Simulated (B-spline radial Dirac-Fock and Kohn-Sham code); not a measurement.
## Form factor and incoherent scattering function of Nd³⁺

System: the Nd³⁺ ion, configuration [Xe] 4f2 5d1 (an excited configuration).

Input of the calculation (task.json; shells as n, l, electrons):

```json
{"items": [{
  "Z": 60,
  "q": 3,
  "cfg": [[1, 0, 2], [2, 0, 2], [2, 1, 6], [3, 0, 2], [3, 1, 6], [3, 2, 10], [4, 0, 2], [4, 1, 6], [4, 2, 10], [4, 3, 2], [5, 0, 2], [5, 1, 6], [5, 2, 1]],
  "A": 142,
  "rrms": 4.9123,
  "do": ["scatter"],
  "s": [0.0, 0.05, 0.1, 0.15, 0.2, 0.25, 0.3, 0.35, 0.4, 0.45, 0.5, 0.6, 0.7, 0.8, 0.9, 1.0, 1.1, 1.2, 1.4, 1.6, 1.8, 2.0, 2.5, 3.0, 3.5, 4.0, 5.0, 6.0],
  "pz": [0, 0.1, 0.13, 0.18, 0.24, 0.32, 0.42, 0.57, 0.76, 1.0, 1.4, 1.8, 2.4, 3.2, 4.3, 5.7, 7.7, 10.0, 14.0, 18.0, 24.0],
  "hv_scatter": [2000, 8047.8, 10000, 17479.3, 20000, 50000, 200000, 500000]
}]}
```

Command: `python xray_run.py task.json out`

Method: relativistic Hartree-Fock (Dirac-Fock) wave functions, averaged over the configuration. Computed with a radial B-spline solver. f₀ is the Fourier transform of the spherical electron density, S the Waller-Hartree incoherent function, and s = sin θ/λ.

```
s (Å⁻¹)      f₀       S
      0  57.000   0.000
   0.05  56.274   0.757
    0.1  54.262   2.683
   0.15  51.378   5.105
    0.2  48.100   7.563
   0.25  44.809   9.913
    0.3  41.738  12.136
   0.35  38.980  14.209
    0.4  36.535  16.092
   0.45  34.361  17.771
    0.5  32.401  19.267
    0.6  28.949  21.892
    0.7  25.973  24.263
    0.8  23.426  26.492
    0.9  21.303  28.589
      1  19.575  30.543
    1.1  18.174  32.338
    1.2  17.020  33.962
    1.4  15.144  36.691
    1.6  13.510  38.841
    1.8  11.959  40.593
      2  10.500  42.085
    2.5   7.617  45.091
      3   5.959  47.369
    3.5   5.081  49.132
      4   4.511  50.522
      5   3.543  52.519
      6   2.689  53.785
```

f₀ starts at the number of electrons, 57, and has fallen to half at s ≈ 0.62 Å⁻¹. The sum of ⟨r²⟩ over the electrons is 40.24 bohr².
